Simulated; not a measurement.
Values are calculated unless marked as measured or tabulated.
All-electron atom: Cu in [Ar] 3d10 4s1.

Code: a radial shooting solver on a logarithmic mesh with Libxc functionals. Model: non-relativistic Kohn-Sham, PBE, spin-polarised, spherical densities, point nucleus; open shells are filled with parallel spins first.

Energy parts (hartree):
part                       energy
total                 -1640.29880
kinetic                1639.10665
electron-nucleus      -3926.67933
Hartree                 714.20458
exchange-correlation    -66.93069

Orbitals (lengths in bohr, moments of r in powers of bohr; r(max) is where P^2 peaks):
\begin{tabular}{lrrr}
orbital & occ. & eigenvalue (hartree) & r(max) \\ \hline
1s up & 1 & -321.4251 & 0.03488 \\
1s down & 1 & -321.4240 & 0.03488 \\
2s up & 1 & -38.21101 & 0.1998 \\
2s down & 1 & -38.21243 & 0.1998 \\
2p up & 3 & -33.49860 & 0.1595 \\
2p down & 3 & -33.49942 & 0.1595 \\
3s up & 1 & -4.07416 & 0.6219 \\
3s down & 1 & -4.07573 & 0.6219 \\
3p up & 3 & -2.61019 & 0.6232 \\
3p down & 3 & -2.61115 & 0.6231 \\
3d up & 5 & -0.19207 & 0.6018 \\
3d down & 5 & -0.18641 & 0.6007 \\
4s up & 1 & -0.17743 & 2.325 \\
4s down & 0 & -0.14282 & 2.313 \\
4p up & 0 & -0.03560 & 3.503 \\
\end{tabular}

The highest occupied level is 4s up at -4.828 eV. For comparison, the ionisation energy in NIST's Atomic Spectra Database is 7.726 eV (measured). In exact Kohn-Sham theory the highest level is minus the ionisation energy, but local and semilocal functionals leave it too shallow, through self-interaction and a potential that decays too fast; potentials with the right tail come closer.

Timing: the calculation behind this needed 0.18 s of wall time on one thread (processor not recorded).
